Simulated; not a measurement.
Reaction (hydrogenolysis of the Si–N bond): `N[Si]1(O)OCS1` + H₂ → `O[SiH]1OCS1` + NH₃

Program: an electronic-structure code. Geometries: PBE0-D4/def2-TZVP. ΔE: electronic, gas phase. CCSD(T)/CBS is the MP2 limit (def2-TZVPP, def2-QZVPP) plus CCSD(T) − MP2 in def2-TZVPP, frozen cores. This one scheme is used for every species. DFT in def2-TZVPP. B3LYP here is the variant with VWN-RPA as its local correlation; programs differ in this. One conformer a species, not always the lowest.

| level | ΔE (kJ/mol) | difference from CCSD(T)/CBS |
| --- | --- | --- |
| PBE-D4 | 48.1 | -3.7 |
| PBE0-D4 | 49.3 | -2.5 |
| B3LYP-D4 | 51.6 | -0.2 |
| BHLYP | 44.4 | -7.4 |
| LC-ωPBE | 47.9 | -3.9 |
| HF/def2-SVP | 32.1 | -19.7 |
| HF/def2-TZVPP | 38.9 | -12.9 |
| SCS-MP2/def2-TZVPP | 50.5 | -1.3 |
| SCS-MP2/def2-QZVPP | 51.6 | -0.2 |
| HF/CBS(def2) | 39.3 | -12.5 |
| CCSD(T)/CBS | 51.8 | 0 |

Largest T1 diagnostic among the species: 0.012.

The D4 term adds +10.0 kJ/mol with B3LYP and +5.5 kJ/mol with PBE0; it sums over pairs of atoms, weighted by their polarisabilities, and B3LYP, whose exchange is more repulsive, gets the larger term. At CCSD(T), def2-SVP lies −13.4 kJ/mol from the extrapolated value and def2-TZVPP −1.7 kJ/mol. In def2-TZVPP, CCSD(T) changes the Hartree–Fock value by +11.2 kJ/mol (the triples alone add +2.7 kJ/mol) and MP2 changes it by +17.2 kJ/mol.

CCSD(T)/CBS has its own doubt, a few kJ/mol and more with outer-core shells, so smaller differences from it don't rank the levels.

Wall times of runs on species here (2 to 11 atoms): PBE0-D4/def2-TZVPP single point (4 runs), 0.05 to 3.1 s each; LC-wPBE/def2-TZVPP single point (3 runs), 0.75 to 2.9 s each; PBE0-D4/def2-TZVP relaxation (4 runs), 0.15 to 36 s each; PBE0-D4/def2-TZVP vibrational analysis (4 runs), 0.15 s to 2.8 min each. They ran on 2 to 4 threads of various AMD EPYC and Intel Xeon processors (where recorded). Some hosts were shared, so the times are rough. The program was a development build.
